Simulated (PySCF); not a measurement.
Structure problem from calculated spectra and properties.

Formula: C5H12OSSi.

- 1H NMR: chemical shifts (computed TMS as zero) by class: 5.95 (1 H), 5.70 (2 H), 5.66 (1 H), 4.65 (2 H), 2.08 (2 H), 1.11 (3 H), -0.42 (1 H) ppm [GIAO PBE0/pcSseg-1]
- Dipole: 0.64 D [PBE0/pcSseg-1]
- NMR, other nuclei: isotropic shieldings of nuclei other than C and H, by class: 311 (1 O), 367 (1 Si), 754 (1 S) ppm [GIAO PBE0/pcSseg-1]
- Rotational structure: rotational constants A, B, C: 2.094, 0.662, 0.529 GHz [GFN2-xTB]
- 13C NMR: chemical shifts (computed TMS as zero) by class: 140.0 (1 C), 136.3 (1 C), 64.1 (1 C), 25.8 (1 C), 16.6 (1 C) ppm [GIAO PBE0/pcSseg-1]

Electronic properties: PySCF, gas phase, density fitting. Levels stand in brackets. The structure is a single GFN2-xTB conformer in the gas phase; no vibrational or solvent corrections. GFN2-xTB frequencies show an imaginary mode (25i cm⁻¹), so this geometry is no minimum at that level. Each NMR value is the plain mean over a class of atoms that symmetry, rotation or inversion makes alike.

Question: What is the compound? Reason from the data.

Answer: Numbering: `[CH3:1][CH2:2]/[CH:3]=[CH:4]\[CH2:5][O:6][SiH2:7][SH:8]`. Its formula, C5H12OSSi, gives 1 degree of unsaturation: 0 rings and 1 π bond in the structure found. 5 carbons fall into 5 classes; from least to most shielded: alkene CH carbon [C3] (140.0 ppm), alkene CH carbon [C4] (136.3 ppm), sp3 carbon bound to oxygen [C5] (64.1 ppm), allylic carbon [C2] (25.8 ppm), methyl carbon [C1] (16.6 ppm). Hydrogen classes from least to most shielded: 1 H on an alkene CH carbon, C4 (5.95 ppm), 2 H on an oxygen-bound silicon, Si7 (5.70 ppm), 1 H on an alkene CH carbon, C3 (5.66 ppm), 2 H on an sp3 carbon bound to oxygen, C5 (4.65 ppm), 2 H on an allylic carbon, C2 (2.08 ppm), 3 H on a methyl carbon, C1 (1.11 ppm), 1 H on a sulfur bonded to Si and H, S8 (-0.42 ppm). The other shieldings belong to: 311 ppm, silyl ether oxygen [O6]; 367 ppm, oxygen-bound silicon [Si7]; 754 ppm, sulfur bonded to Si and H [S8]. The optimised geometry has point group C1 and is an asymmetric top. Structure: `CC/C=C\CO[SiH2]S`. Computed isomers that give other values at the same levels: `C=CC[Si@](O)(S)CC` (13C chemical shifts (computed TMS as zero) by class: 144.0 (1 C), 121.4 (1 C), 27.5 (1 C), 14.6 (1 C), 8.7 (1 C) ppm); `CC[C@@H]1CS[C@@H]1O[SiH3]` (13C chemical shifts (computed TMS as zero) by class: 83.6 (1 C), 50.6 (1 C), 34.3 (1 C), 28.3 (1 C), 11.4 (1 C) ppm); `CC[Si]1(OC)CSC1` (13C chemical shifts (computed TMS as zero) by class: 52.4 (1 C), 29.3 (2 C), 9.5 (1 C), 8.1 (1 C) ppm). The assignments are read from this structure; whether some other isomer fits the data as well wasn't checked.

Run times: 4 timed runs behind this (PBE0/pcSseg-1 NMR shielding; inputs of 20 atoms) took 46 s to 2.8 min of wall time each, on one thread of various AMD EPYC, Arm Neoverse and Intel Xeon processors. The hosts were shared, so the times are rough.
